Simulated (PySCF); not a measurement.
Molecule: SMILES Brc1cn[nH]c1, C$_{3}$H$_{3}$BrN$_{2}$.

Geometry (Å), atoms numbered from 1 in this order:
```xyz
9

Br    2.403    0.061    1.393
C     0.801   -0.051    0.451
C     0.215   -1.200   -0.126
N    -0.928   -0.895   -0.720
N    -1.078    0.411   -0.535
C    -0.071    0.982    0.164
H     0.591   -2.222   -0.122
H    -1.898    0.872   -0.908
H    -0.037    2.042    0.402
```

Geometry PBE0-D3(BJ)/def2-SVP throughout; GIAO in PySCF 2.14.0 with density-fitted response routines, gas phase, one conformer, non-relativistic; equivalent atoms averaged; basis pcSseg-2.

(1) How do the shifts δ (against HBr, TMS, NH3 at the same level) depend on the functional? (ppm; last column core-seconds on shared hosts with different chips, so compare them loosely)

(2) Which nucleus moves most, in ppm?

## Answers

(1) 
```csv
functional,kind,Br1,C3,C6,C2,N4,N5,H8,H7,H9,core-s
HF,Hartree–Fock,142.8,154.8,142.8,112.4,355.9,212.1,9.70,7.98,7.86,25
LDA,LDA,363.3,150.7,134.4,125.5,346.8,231.5,9.36,7.43,7.31,43
PBE,GGA,325.6,145.9,130.0,119.6,335.1,222.0,9.33,7.40,7.27,50
BLYP,GGA,322.7,146.8,130.6,121.2,340.0,224.1,9.30,7.37,7.25,50
BP86,GGA,321.4,145.7,130.0,119.7,333.0,220.3,9.31,7.40,7.27,50
OPBE,GGA,312.9,140.5,125.9,114.2,319.2,212.0,9.40,7.44,7.31,49
KT2,GGA,305.3,138.1,123.5,110.2,319.5,211.8,9.35,7.38,7.29,50
KT3,GGA,298.8,137.0,122.5,109.6,316.3,208.7,9.37,7.38,7.28,50
B97-D,GGA,306.0,142.4,127.1,117.3,325.5,214.8,9.31,7.38,7.27,50
B3LYP,global hybrid,287.7,150.0,134.7,121.3,345.5,223.2,9.42,7.53,7.40,36
PBE0,global hybrid,279.6,149.5,134.7,119.5,341.3,220.6,9.48,7.59,7.45,38
mPW1PW91,global hybrid,278.4,149.8,135.2,119.9,341.9,220.5,9.46,7.58,7.45,61
WP04,global hybrid,303.1,151.6,136.7,124.0,340.1,215.3,9.36,7.44,7.27,39
B97-2,global hybrid,275.1,146.6,132.1,117.6,333.5,215.8,9.43,7.55,7.41,38
BHandHLYP,global hybrid,235.1,153.3,139.2,119.6,352.4,221.1,9.57,7.73,7.59,40
CAM-B3LYP,range-separated hybrid,274.5,153.7,139.0,122.1,349.9,224.2,9.46,7.63,7.50,56
wB97X-D,range-separated hybrid,270.6,151.7,137.5,120.2,343.1,220.3,9.47,7.64,7.50,53
LC-wPBE,range-separated hybrid,260.2,156.5,142.9,121.8,343.8,218.8,9.43,7.68,7.56,66
```

(2) Br1 (bromine bonded to C): from 142.8 ppm with HF to 363.3 ppm with LDA. The smallest spread is 0.41 ppm, at H8. Proton shifts span only some 12 ppm, so a few tenths of a ppm matter as much there as several ppm in carbon.

Relativistic effects, spin–orbit coupling among them, are left out; they matter for Br and for the light atoms bonded to it.
